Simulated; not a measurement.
Calculated with an electronic-structure code (gas phase, PBE0-D4/def2-TZVP geometries, no zero-point term in ΔE). CBS: MP2 limit from def2 TZ/QZ plus the TZ coupled-cluster correction, frozen cores. This one scheme is used for every species. DFT in def2-TZVPP. B3LYP here is the variant with VWN-RPA as its local correlation; programs differ in this. One conformer a species, not always the lowest. Close contacts that the SMILES don't draw, and that count in the energies: F···Al 2.04 Å in `[OH][AlH][S]BF`.

Consider the ligand exchange at the Al–C bond: `N=[CH][AlH][OH]` + `FBS` → `[OH][AlH][S]BF` + `C=N`.

`N=[CH][AlH][OH]`:

Cartesian coordinates in Å:
```
N -1.842 -0.407 -0.496
C -1.121 -0.406 0.556
Al 0.781 0.118 0.507
O 1.223 0.528 -1.078
H -1.301 -0.111 -1.313
H -1.644 -0.716 1.470
H 1.812 0.178 1.707
H 2.092 0.815 -1.353
```

`FBS`:

Cartesian coordinates in Å:
```
F 1.567 -0.221 0.831
B 0.540 0.024 0.035
S -1.106 -0.337 0.652
H 0.734 0.471 -1.055
H -1.736 0.063 -0.463
```

`[OH][AlH][S]BF`:

Cartesian coordinates in Å:
```
O -1.404 1.257 0.976
Al -0.189 0.968 -0.162
S 1.688 -0.120 0.535
B 0.819 -1.367 -0.329
F -0.425 -0.937 -0.838
H -1.445 0.863 1.845
H -0.137 1.833 -1.467
H 1.092 -2.498 -0.560
```

`C=N`:

Z-matrix (Å, degrees):
```
C
N 1 1.261
H 1 1.096 2 124.9
H 1 1.092 2 118.8 3 -180.0
H 2 1.021 1 111.0 3 -0.0
```

CCSD(T)/CBS gives -138.6 kJ/mol.

(1) Another level gave -125.3 kJ/mol. Which?
A. r2SCANh-D4/def2-TZVPP
B. B3LYP-D4/def2-TZVPP
C. BLYP/def2-TZVPP
D. B97M-V/def2-TZVPP

Largest T1 diagnostic among the species: 0.014.

Answers

(1) B. B3LYP-D4 -125.3, r2SCANh-D4 -138.6, B97M-V -133.6, BLYP -114.1 kJ/mol.

In def2-TZVPP, CCSD(T) changes the Hartree–Fock value by −9.2 kJ/mol (the triples alone add −2.0 kJ/mol) and MP2 changes it by −16.0 kJ/mol. The D4 term adds −4.0 kJ/mol with B3LYP and −2.1 kJ/mol with PBE0; it sums over pairs of atoms, weighted by their polarisabilities, and B3LYP, whose exchange is more repulsive, gets the larger term.

CCSD(T)/CBS has its own doubt, a few kJ/mol and more with outer-core shells, so smaller differences from it don't rank the levels.

Wall times of runs on species here (5 to 8 atoms): PBE0-D4/def2-TZVPP single point (4 runs), 0.65 to 4.5 s each; B3LYP-D4/def2-TZVPP single point (4 runs), 0.9 to 7 s each; r2SCANh-D4/def2-TZVPP single point (4 runs), 1.2 to 8.5 s each; PBE0-D4/def2-TZVP relaxation (4 runs), 3.8 to 62 s each; CCSD(T)/def2-TZVPP single point (4 runs), 2.5 s to 2.4 min each; PBE0-D4/def2-TZVP vibrational analysis (4 runs), 11 s to 2.9 min each. They ran on 2 threads of Arm Neoverse V1 or Arm Neoverse V2 (where recorded). Some hosts were shared, so the times are rough. The program was a development build.
